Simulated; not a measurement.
All-electron atom: Rg I in [Rn] 5f14 6d10 7p1 (a chosen configuration; the ground configuration is not known). All-electron calculation, Dirac Kohn-Sham, PBE, spin-unpolarised, spherical densities, finite nucleus; open shells are shared between the two j in proportion to 2j + 1; Fermi nuclear charge, rms radius 6.05 fm (estimated from 0.836 A^(1/3) + 0.57 fm). Program: a radial shooting solver on a logarithmic mesh with Libxc functionals.

Normalised radial functions P(r) = r R(r) (large component), r in bohr:

r,5f7/2,6d3/2
0.000631,0.0000,0.0000
0.001045,0.0000,0.0001
0.001715,0.0000,0.0003
0.002839,0.0000,0.0007
0.0047,0.0000,0.0022
0.00778,0.0002,0.0068
0.01288,0.0011,0.0205
0.02132,0.0067,0.0569
0.03501,0.0332,0.1303
0.05795,0.1376,0.2088
0.09592,0.4130,0.1172
0.1588,0.7271,-0.2151
0.2628,0.3537,-0.1460
0.4316,-0.8373,0.3970
0.7145,-1.2547,-0.0220
1.183,-0.5806,-0.8040
1.958,-0.1018,-0.6867
3.241,-0.0055,-0.2493
5.322,-0.0001,-0.0409
8.809,0.0000,-0.0020
14.58,0.0000,0.0000

5f7/2: eigenvalue -62.034 eV, 1 radial node at r = 0.309 bohr, <r> = 0.741 bohr, 90 % of the charge inside 1.12 bohr. 6d3/2: eigenvalue -10.389 eV, 3 radial nodes at r = 0.117, 0.299, 0.706 bohr, <r> = 1.73 bohr, 90 % of the charge inside 2.64 bohr.

Timing: the calculation behind this needed 0.22 s on one thread (processor not recorded).
